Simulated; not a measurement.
Neutral actinium inside a hard spherical wall (all orbitals vanish at R), configuration held at [Rn] 6d1 7s2 and not refilled when levels cross. Calculated with a radial shooting solver on a logarithmic mesh with Libxc functionals: scalar-relativistic Kohn-Sham, r2SCAN, spin-polarised, spherical densities, finite nucleus; open shells are filled with parallel spins first (spin-orbit coupling, left out, can overturn this in heavy ions); meta-GGA in the generalised Kohn-Sham scheme; Fermi nuclear charge, rms radius 5.6697 fm. Eigenvalues in eV for spin up, with the zero of energy where the potential of the charges vanishes at infinity; a dash marks a level that is unbound or too diffuse for the functional's potential to be trusted. A positive occupied level is held by the wall or, in an anion where self-interaction has pushed it up, behind a barrier. The pressure on the wall is -dE/dV.

| R (bohr) | E (hartree) | kinetic (hartree) | e(6s) | e(6p) | e(7s) | e(6d) | e(7p, empty) | e(7d, empty) | pressure (GPa) |
|---|---|---|---|---|---|---|---|---|---|
| free | -25694.5416 | 29796.881 | -41.652 | -20.991 | -4.213 | -2.433 | -1.141 | - | 0 |
| 15 | -25694.5416 | 29796.881 | -41.648 | -20.988 | -4.211 | -2.430 | -1.124 | 1.404 | 0.000287 |
| 12 | -25694.5411 | 29796.887 | -41.604 | -20.945 | -4.180 | -2.394 | -1.024 | 2.331 | 0.00885 |
| 10 | -25694.5376 | 29796.917 | -41.420 | -20.770 | -4.047 | -2.245 | -0.706 | 3.733 | 0.0885 |
| 6 | -25694.3641 | 29797.787 | -38.551 | -18.129 | -0.744 | 0.426 | 5.316 | 16.762 | 11.2 |
| 5 | -25694.0549 | 29799.117 | -36.103 | -15.930 | 3.778 | 3.295 | 12.548 | 28.679 | 48.7 |
| 3.5 | -25691.5159 | 29809.468 | -25.827 | -5.442 | 32.043 | 18.947 | 51.031 | 81.229 | 819 |
| 3 | -25688.1638 | 29821.964 | -16.936 | 5.171 | 61.887 | 34.929 | 87.871 | 126.90 | 2630 |
| 2 | -25655.2696 | 29931.652 | 49.394 | 89.945 | 270.61 | 151.09 | 326.57 | 398.01 | 49300 |
| 1.5 | -25565.0600 | 30203.063 | 218.88 | 293.62 | 682.49 | 390.85 | 774.04 | 872.03 | 360000 |

Cost: 10 timed runs behind this took 0.33 to 0.39 s of wall time each (median 0.36 s), on one thread (processor not recorded).
